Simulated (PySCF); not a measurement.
C5H12SSi2.
SMILES with atom numbers: `[SiH3:1][CH2:2][C@@H:3]1[CH:4]=[CH:5][S:6][SiH2:7][CH2:8]1`

Cartesian coordinates in Å at the GFN2-xTB level; atoms count from 1:
```xyz
20
C5H12SSi2 angstrom
Si     2.6746   -0.6648   -0.1344
C      0.8367   -0.6519   -0.6256
C      0.1433    0.6957   -0.3854
C      0.1071    0.9982    1.0847
C     -0.7031    0.4789    1.9970
S     -1.9910   -0.7037    1.8008
Si    -2.4093   -0.6112   -0.3100
C     -1.2610    0.7234   -1.0044
H      3.3598    0.4126   -0.8547
H      3.2457   -1.9554   -0.5223
H      2.8254   -0.4646    1.3063
H      0.3089   -1.4265   -0.0650
H      0.7387   -0.9093   -1.6833
H      0.7401    1.4763   -0.8740
H      0.8481    1.7048    1.4350
H     -0.6098    0.7526    3.0366
H     -2.1726   -1.9434   -0.8603
H     -3.8101   -0.2213   -0.4325
H     -1.1753    0.6126   -2.0862
H     -1.7015    1.7077   -0.8257
```

Definitions: NICS(0) = −σiso at the ring centroid; NICS(1) = −σiso and NICS(1)zz = −σzz at ±1 Å along the ring normal z. Level: GIAO PBE0/pcSseg-1 (PySCF, non-relativistic, gas phase) on the GFN2-xTB geometry, one conformer.

Ring bond lengths (Å), with Mayer bond orders in brackets: C3–C4 1.501 (1.01), C4–C5 1.326 (1.86), C5–S6 1.759 (1.09), S6–Si7 2.154 (0.92), Si7–C8 1.893 (0.93), C8–C3 1.535 (1.03).

Question: What do the NICS probes read (ppm)?

Answer: 
| ring | type | NICS(0) | NICS(1), two faces | NICS(1)zz, two faces | rms pucker (Å) | centre to ring atoms, mean (Å) |
| --- | --- | --- | --- | --- | --- | --- |
| C3–C4–C5–S6–Si7–C8 | 6-membered ring with S and Si; formal bonds 1 double, 5 single | -2.2 | -2.8 / -1.9 | 0.6 / -0.6 | 0.23 | 1.64 |

Question: What can be read from them?

Answer: 
- C3–C4–C5–S6–Si7–C8: mean NICS(1)zz 0.0 ppm, near zero. C3, Si7, C8 have four or more neighbours; no verdict on aromaticity is drawn.

Question: List the ring angles and the Hirshfeld charges of the ring atoms.

Answer: 
- C3–C4–C5–S6–Si7–C8: C3 111.7° (-0.022 e), C4 127.6° (-0.060 e), C5 129.3° (-0.066 e), S6 102.9° (-0.078 e), Si7 105.8° (+0.324 e), C8 113.2° (-0.155 e); sum 690.4° against 720° for a flat convex ring.

Question: How shielded are the nuclei of the rings and their hydrogens (means over atoms taken as equivalent)?

Answer: 
```tsv
atoms	environment	σ isotropic (ppm)
C3	allylic carbon	153.5
C4	alkene CH carbon	51.4
C5	alkene CH carbon	59.4
S6	sulfur bonded to C and Si	649.1
Si7	SiH2 silicon	388.8
C8	sp3 carbon bound to silicon	170.4
H14	methine hydrogen	28.98
H15	vinylic hydrogen	25.47
H16	vinylic hydrogen	25.64
H17	Si–H hydrogen	26.69
H18	Si–H hydrogen	26.80
H19	methylene hydrogen	30.70
H20	methylene hydrogen	30.46
```

On an Arm Neoverse N1 with one thread, shared host with 64 logical CPUs at a one-minute load of 57, this took 1.7 min wall (with the writing of density and orbital grids) and 0.94 GiB of memory at its peak. This is the whole shielding run at PBE0/pcSseg-1, SCF included.
